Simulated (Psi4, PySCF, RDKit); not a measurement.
Torsional profile of SMILES c1c[nH]c(-c2ccsc2)c1. Scanned: dihedral N3–C4–C5–C6; all other coordinates were relaxed at GFN2-xTB. Points at φ and −φ are mirror images. Heavy atoms are numbered in the order of the SMILES c1c[nH]c(-c2ccsc2)c1, hydrogens after them in the order of the atoms that carry them; the mirror image has the same energies with the sign of each dihedral reversed.

- PBE/def2-SVP // GFN2-xTB (Psi4)
- MMFF94 // GFN2-xTB (RDKit)
- RKS-BP86/6-31G* = restricted BP86/6-31G*, spherical d, density fitting // GFN2-xTB in PySCF

Energies in mEh, each method relative to its own lowest point.

```tsv
φ / °	PBE/def2-SVP	MMFF94	RKS-BP86/6-31G*
-165	0.0	2.2	0.0
-150	0.4	7.3	0.3
-135	1.6	14.7	1.3
-120	3.4	23.5	2.9
-105	5.2	31.8	4.6
-90	6.1	35.6	5.4
-75	5.2	31.8	4.6
-60	3.4	23.6	3.0
-45	1.8	14.7	1.5
-30	0.8	7.2	0.8
-15	0.7	2.0	0.8
0	0.8	0.0	1.0
15	0.7	2.0	0.8
30	0.8	7.2	0.8
45	1.8	14.7	1.5
60	3.4	23.6	3.0
75	5.2	31.8	4.6
90	6.1	35.6	5.4
105	5.2	31.8	4.6
120	3.4	23.5	2.9
135	1.6	14.7	1.3
150	0.4	7.3	0.3
165	0.0	2.2	0.0
180	0.0	0.3	0.1
```
